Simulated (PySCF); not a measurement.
Fractional electron number in At (astatine, neutral)

The 6p beta orbital of [Xe] 4f14 5d10 6s2 6p5 is emptied in steps (occupation f), with all orbitals relaxed, ending at [Xe] 4f14 5d10 6s2 6p4. All numbers are calculated (PySCF 2.14, a scalar-relativistic core potential, in aug-cc-pVTZ-PP with ECP60MDF). The exact energy is a straight line in f; departures are measured from the line between the end points of the same method.

```
  f  UHF (eV)  LDA (eV)  PBE (eV)  PBE0 (eV)  r2SCAN (eV)  LC-wPBE (eV)  BHandHLYP (eV)  BLYP (eV)
  1     0.000     0.000     0.000      0.000        0.000         0.000           0.000      0.000
0.9     0.069    -0.338    -0.326     -0.230       -0.300         0.002          -0.143     -0.334
0.7     0.157    -0.794    -0.763     -0.537       -0.694         0.004          -0.338     -0.785
0.5     0.181    -0.950    -0.912     -0.640       -0.817         0.006          -0.407     -0.940
0.3     0.148    -0.801    -0.768     -0.538       -0.679         0.006          -0.346     -0.793
0.1     0.062    -0.344    -0.330     -0.231       -0.288         0.003          -0.150     -0.342
  0     0.000     0.000     0.000      0.000        0.000         0.000           0.000      0.000
```

```json
{"method": "UHF", "E(f=0) − E(f=1) (eV)": "8.984", "−ε at f=1 (eV)": "9.768", "−ε at f=0.5 (eV)": "8.958"}
{"method": "LDA", "E(f=0) − E(f=1) (eV)": "10.259", "−ε at f=1 (eV)": "6.511", "−ε at f=0.5 (eV)": "10.240"}
{"method": "PBE", "E(f=0) − E(f=1) (eV)": "9.953", "−ε at f=1 (eV)": "6.340", "−ε at f=0.5 (eV)": "9.940"}
{"method": "PBE0", "E(f=0) − E(f=1) (eV)": "9.966", "−ε at f=1 (eV)": "7.416", "−ε at f=0.5 (eV)": "9.963"}
{"method": "r2SCAN", "E(f=0) − E(f=1) (eV)": "9.930", "−ε at f=1 (eV)": "6.589", "−ε at f=0.5 (eV)": "9.978"}
{"method": "LC-wPBE", "E(f=0) − E(f=1) (eV)": "9.965", "−ε at f=1 (eV)": "9.983", "−ε at f=0.5 (eV)": "9.970"}
{"method": "BHandHLYP", "E(f=0) − E(f=1) (eV)": "9.940", "−ε at f=1 (eV)": "8.354", "−ε at f=0.5 (eV)": "9.917"}
{"method": "BLYP", "E(f=0) − E(f=1) (eV)": "9.909", "−ε at f=1 (eV)": "6.207", "−ε at f=0.5 (eV)": "9.883"}
```

Orbital energy along the path (eV):

| f | UHF | LDA | PBE | PBE0 | r2SCAN | LC-wPBE | BHandHLYP | BLYP |
| --- | --- | --- | --- | --- | --- | --- | --- | --- |
| 1 | -9.768 | -6.511 | -6.340 | -7.416 | -6.589 | -9.983 | -8.354 | -6.207 |
| 0.9 | -9.590 | -7.241 | -7.049 | -7.921 | -7.274 | -9.979 | -8.657 | -6.926 |
| 0.7 | -9.259 | -8.727 | -8.485 | -8.939 | -8.642 | -9.974 | -9.278 | -8.390 |
| 0.5 | -8.958 | -10.240 | -9.940 | -9.963 | -9.978 | -9.970 | -9.917 | -9.883 |
| 0.3 | -8.682 | -11.771 | -11.405 | -10.990 | -11.255 | -9.960 | -10.576 | -11.400 |
| 0.1 | -8.428 | -13.314 | -12.881 | -12.017 | -12.506 | -9.937 | -11.265 | -12.938 |
| 0 | -8.307 | -14.087 | -13.624 | -12.532 | -13.115 | -9.929 | -11.623 | -13.711 |

Reference removal energy between the ground levels: 9.318 eV (measured; NIST Atomic Spectra Database, ionization energies). The calculation has no spin-orbit coupling. UHF lacks correlation.

Cost: 8 timed runs behind this took 0.6 to 15 s of wall time each (median 7.1 s), on one thread of Arm Neoverse V2. The hosts were shared, so the times are rough.
